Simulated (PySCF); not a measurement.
Shieldings and the share of exact exchange

Molecule: `S(C)[SiH2][SiH2]N`, CH9NSSi2.

Molfile (atoms numbered from 1):
```
CH9NSSi2
     RDKit          3D

 14 13  0  0  0  0  0  0  0  0999 V2000
   -3.1853   -0.2031    0.0016 C   0  0  0  0  0  0  0  0  0  0  0  0
   -1.6653   -0.9064    0.7180 S   0  0  0  0  0  0  0  0  0  0  0  0
   -0.1742    0.2492   -0.3031 Si  0  0  0  0  0  4  0  0  0  0  0  0
    1.9145   -0.5423    0.4101 Si  0  0  0  0  0  4  0  0  0  0  0  0
    3.1099    0.5616   -0.1958 N   0  0  0  0  0  0  0  0  0  0  0  0
   -3.2808    0.8659    0.2392 H   0  0  0  0  0  0  0  0  0  0  0  0
   -3.2167   -0.3454   -1.0881 H   0  0  0  0  0  0  0  0  0  0  0  0
   -4.0293   -0.7426    0.4530 H   0  0  0  0  0  0  0  0  0  0  0  0
   -0.3222    1.7089    0.0175 H   0  0  0  0  0  0  0  0  0  0  0  0
   -0.3274    0.1212   -1.7888 H   0  0  0  0  0  0  0  0  0  0  0  0
    1.8617   -0.7278    1.9015 H   0  0  0  0  0  0  0  0  0  0  0  0
    2.1896   -1.8843   -0.1877 H   0  0  0  0  0  0  0  0  0  0  0  0
    3.0257    1.5489    0.0196 H   0  0  0  0  0  0  0  0  0  0  0  0
    4.0856    0.2834   -0.2029 H   0  0  0  0  0  0  0  0  0  0  0  0
  1  2  1  0
  2  3  1  0
  3  4  1  0
  4  5  1  0
  1  6  1  0
  1  7  1  0
  1  8  1  0
  3  9  1  0
  3 10  1  0
  4 11  1  0
  4 12  1  0
  5 13  1  0
  5 14  1  0
M  END
```

GIAO shieldings (ppm, equivalent atoms averaged) in PySCF 2.14.0 with density-fitted response routines on the PBE0-D3(BJ)/def2-SVP geometry, basis pcSseg-1, gas phase, non-relativistic:

```tsv
functional	exact exchange (%)	σ(S2)	σ(Si3)	σ(Si4)
BLYP	0	669.6	369.0	375.0
BP86	0	693.3	381.2	383.8
PBE	0	695.4	383.3	385.0
B3LYP	20	696.6	381.8	387.9
mPW1PW91	25	722.1	396.2	398.7
BHandHLYP	50	729.7	401.0	406.7
HF	100	779.0	435.4	440.2
```

Task: Fit each shielding as a line in the percentage of exact exchange.

Result: σ(S2) = 686.5 + 0.92 x (rms 9.6 ppm); σ(Si3) = 376.8 + 0.57 x (rms 5.5 ppm); σ(Si4) = 380.5 + 0.58 x (rms 3.8 ppm). The functionals also differ in their semilocal parts, which the line can't hold; Hartree–Fock has no correlation at all.

Task: What does the line predict for PBE0 (25 %), and what does the run give?

Result: σ(S2): 709.5 predicted, 726.0 computed; σ(Si3): 391.1 predicted, 398.5 computed; σ(Si4): 395.0 predicted, 400.6 computed ppm.

Cost: 8 timed runs behind this (inputs of 14 atoms) took 7.8 to 20 s of wall time each (median 14 s), on one thread of Arm Neoverse V1. Of these: HF/pcSseg-1 NMR shielding, 7.8 s; BHandHLYP/pcSseg-1 NMR shielding, 13 s; B3LYP/pcSseg-1 NMR shielding, 14 s; mPW1PW91/pcSseg-1 NMR shielding, 14 s; BLYP/pcSseg-1 NMR shielding, 19 s; PBE/pcSseg-1 NMR shielding, 20 s. This isn't a like-for-like benchmark. The hosts were shared, so the times are rough.
